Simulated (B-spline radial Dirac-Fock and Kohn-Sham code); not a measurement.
These are calculated numbers from a radial atomic solver; the model is Dirac-Fock (average of configuration) total-energy differences with a finite nucleus, the Breit interaction including its frequency dependence, and self-energy and vacuum-polarisation corrections. The model has no electron correlation.

Q: Identify the element and charge state from the binding energies below (tabulated ground configuration; the least bound level is included).

| level | binding energy (eV) |
| --- | --- |
| 1s | 49524.5 |
| 2p1/2 | 8620.7 |
| 3s | 2764.0 |
| 3d3/2 | 2123.5 |
| 3d5/2 | 2094.3 |
| 4s | 1198.9 |
| 4p | 1092.7 |

A: Eu²⁸⁺: Z = 63 with 35 electrons, [Ar] 3d10 4s2 4p5. The hydrogen-like estimate √(E/Ry) = 60.3 for the K level lies 2.7 below Z (screening lowers it, relativity raises it); the outermost level, at 1092.7 eV, points to the charge.

Q: Identify the element and charge state from the binding energies below (tabulated ground configuration; the least bound level is included).

```
level  binding energy (eV)
    K              64811.3
   L3              10748.4
   M2               3721.7
   M4               3097.1
   M5               3044.3
   N1               1770.8
   N3               1591.5
```

A: Lu³⁵⁺: Z = 71 with 36 electrons, [Ar] 3d10 4s2 4p6. The hydrogen-like estimate √(E/Ry) = 69.0 for the K level lies 2.0 below Z (screening lowers it, relativity raises it); the outermost level, at 1591.5 eV, points to the charge.

Q: An atom or ion in its tabulated ground configuration has these computed binding energies (the last is its least bound level). Which is it?

```tsv
level	binding energy (eV)
K	129506.5
L1	28219.1
L3	22914.3
M1	10273.5
M2	9909.3
M4	8266.0
M5	8045.2
```

A: Am⁶⁷⁺: Z = 95 with 28 electrons, [Ar] 3d10. The hydrogen-like estimate √(E/Ry) = 97.6 for the K level lies 2.6 above Z (screening lowers it, relativity raises it); the outermost level, at 8045.2 eV, points to the charge.
